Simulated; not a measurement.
Reaction (ligand exchange at the Al–C bond): `C#CO[CH2][AlH][OH]` + NH₃ → `[NH2][AlH][OH]` + `C#COC`

Gas-phase electronic energies from the program, PBE0-D4/def2-TZVP geometries. CBS: MP2 limit from def2 TZ/QZ plus the TZ coupled-cluster correction, frozen cores. This one scheme is used for every species. DFT in def2-TZVPP. HSE06 is defined as in plane-wave codes. One conformer a species, not always the lowest.

```csv
level,ΔE (kcal/mol)
HSE06-D4,-17.6
BHLYP,-24.5
MP2/def2-TZVPP,-20.3
CCSD/CBS(def2),-21.4
```

(1) What does CCSD(T)/CBS give? (An estimate is asked.)

Largest T1 diagnostic among the species: 0.014.

## Answers

(1) Computed: -19.7 kcal/mol. The listed levels differ from it by 2.1, -4.8, -0.6, -1.7 kcal/mol.

From r2SCAN to r2SCAN0 (25 % exact exchange), in def2-TZVPP and without D4, ΔE moves by −1.0 kcal/mol. In def2-TZVPP, CCSD(T) changes the Hartree–Fock value by +7.7 kcal/mol (the triples alone add +1.8 kcal/mol) and MP2 changes it by +7.1 kcal/mol. At CCSD(T), def2-SVP lies −2.7 kcal/mol from the extrapolated value and def2-TZVPP −0.0 kcal/mol.

CCSD(T)/CBS has its own doubt, a few kJ/mol and more with outer-core shells, so smaller differences from it don't rank the levels.

Wall times of runs on species here (4 to 11 atoms): PBE0-D4/def2-TZVPP single point (4 runs), 0.46 to 3.8 s each; PBE0-D4/def2-TZVP vibrational analysis (3 runs), 7.5 s to 2.5 min each. They ran on 2 to 4 threads of AMD EPYC 7R13 (where recorded). Some hosts were shared with other jobs. The program was a development build.
